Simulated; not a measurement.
All-electron atom: Cf80+ in [Ar]. All-electron calculation, scalar-relativistic Kohn-Sham, BLYP, spin-polarised, spherical densities, finite nucleus; Fermi nuclear charge, rms radius 5.84 fm (estimated from 0.836 A^(1/3) + 0.57 fm). Program: a radial shooting solver on a logarithmic mesh with Libxc functionals.

Radial electron density D(r) = 4 pi r^2 rho(r):

```
   r/bohr * D(r) (the largest magnitude, 180, reaches the edge; | marks zero)
0.0006368 |    *
 0.000784 |      *
 0.000973 |        *
 0.001208 |           *
 0.001487 |              *
 0.001845 |                  *
  0.00229 |                      *
 0.002842 |                           *
   0.0035 |                                *
 0.004343 |                                     *
  0.00539 |                                         *
 0.006637 |                                           *
 0.008237 |                                           *
  0.01022 |                                         *
  0.01259 |                                      *
  0.01562 |                                     *
  0.01939 |                                       *
  0.02406 |                                            *
  0.02963 |                                                   *
  0.03677 |                                                      *
  0.04563 |                                                *
  0.05618 |                                   *
  0.06973 |                       *
  0.08654 |                    *
   0.1066 |                       *
   0.1322 |                      *
   0.1641 |              *
   0.2037 |     *
   0.2508 |*
   0.3113 *
   0.3863 *
```

D(r) has 3 maxima, at r = 0.00748, 0.0359, 0.116 bohr, and minima at 0.0159, 0.0825 bohr, inside which lie 1.85, 10.35 electrons.

Run time: the calculation behind this took 0.11 s on one thread (processor not recorded).
